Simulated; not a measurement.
The numbers below are computed, except where a source is named.
U IV, configuration [Rn] 5f2 6d1 (not the ground configuration). Code: a radial shooting solver on a logarithmic mesh with Libxc functionals. Model: Dirac Kohn-Sham, LDA (Slater exchange, Perdew-Wang correlation), spin-unpolarised, spherical densities, finite nucleus; open shells fill j = l - 1/2 first; Fermi nuclear charge, rms radius 5.8571 fm.

Radial electron density D(r) = 4 pi r^2 rho(r):

```
   r/bohr * D(r) (the largest magnitude, 177, reaches the edge; | marks zero)
0.0007383 |    *
 0.001001 |      *
 0.001356 |          *
 0.001853 |              *
 0.002511 |                    *
 0.003403 |                           *
 0.004611 |                                   *
  0.00625 |                                         *
  0.00847 |                                           *
  0.01148 |                                          *
  0.01556 |                                       *
  0.02125 |                                       *
  0.02881 |                                              *
  0.03904 |                                                      *
  0.05291 |                                                   *
   0.0717 |                                            *
  0.09718 |                                                 *
   0.1317 |                                                   *
   0.1785 |                                    *
   0.2439 |                                   *
   0.3305 |                                   *
   0.4479 |                   *
    0.607 |            *
   0.8227 |         *
    1.115 |    *
    1.511 |  *
    2.048 | *
    2.798 *
    3.792 *
    5.139 *
    6.964 *
```

D(r) has 4 maxima, at r = 0.00882, 0.0423, 0.118, 0.291 bohr, and minima at 0.0181, 0.0740, 0.209 bohr, inside which lie 2.08, 10.87, 30.25 electrons.

Time and hardware: the calculation behind this took 0.28 s on one thread (processor not recorded).
